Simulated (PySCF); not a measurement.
Species: PtCpMe(PH3), C₆H₁₁PPt (singlet state).
Z-matrix (Å and degrees, PBE0-D3(BJ)/def2-SVP geometry), rows numbered from 1:
```
Pt
C   1  2.4095
C   2  1.4179  1   69.59
C   3  1.4269  1   69.02  2   114.66
C   4  1.4508  1   80.91  3   111.70
C   5  1.3931  1   77.41  4   117.27
H   2  1.0897  1  122.91  3   119.84
H   3  1.0883  1  117.87  2  -124.38
H   4  1.0901  1  119.31  3  -122.65
H   5  1.0889  1  121.76  4  -117.09
H   6  1.0893  1  124.68  2   118.40
C   1  2.0615  2  157.70  3    34.26
H  12  1.1015  1  112.13  2  -119.63
H  12  1.1026  1  111.49  2   118.46
H  12  1.1003  1  108.42  2    -0.60
P   1  2.1941  2  113.86  3  -137.33
H  16  1.4229  1  119.95  2    50.09
H  16  1.4240  1  120.12  2   -70.15
H  16  1.4200  1  117.73  2   170.02
```

The closed-shell ground state was solved at several levels (PySCF, density fitting, gas phase). Atoms past krypton carry effective core potentials; spin–orbit coupling is left out.

```json
{"level": "B3LYP/pcSseg-1 (def2-TZVP on Pt)", "basis functions": "221", "total energy (Eh)": "-695.9785", "HOMO (eV)": "-5.03", "LUMO (eV)": "-0.91", "gap (eV)": "4.12", "dipole (D)": "2.42"}
{"level": "PBE0/pcSseg-1 (def2-TZVP on Pt)", "basis functions": "221", "total energy (Eh)": "-695.4957", "HOMO (eV)": "-5.24", "LUMO (eV)": "-0.71", "gap (eV)": "4.53", "dipole (D)": "2.50"}
```

Problem. Estimate the row for B3LYP/def2-SVPD, a basis of 267 functions; the other rows only guide the guess.

Solution. Total energy -695.7420 Eh, HOMO -5.06 eV, LUMO -1.01 eV, gap 4.05 eV, dipole 2.35 D.

Problem. Over all these levels, which gives the widest orbital gap and which the narrowest?

Solution. PBE0/pcSseg-1 (def2-TZVP on Pt) (global hybrid, 25 % exact exchange) has the widest, 4.53 eV, and B3LYP/def2-SVPD (global hybrid, 20 % exact exchange) the narrowest, 4.05 eV. Functional and basis both differ between the two, so the spread mixes both effects.

Problem. How far do the dipole and the HOMO energy spread over the levels?

Solution. The dipole runs from 2.35 to 2.50 D (mean 2.42 D) and the HOMO from -5.24 to -5.03 eV.

Wall time of the runs with 19 atoms in the input: B3LYP/pcSseg-1 Pt:def2-TZVP NMR shielding, 2.3 min; PBE0/pcSseg-1 Pt:def2-TZVP NMR shielding, 3.2 min; TDDFT B3LYP/def2-SVPD, 4.3 min. They ran on one thread of Intel Xeon at 2.5 GHz. Each time covers all that its run computed. The hosts were shared, so the times are rough.
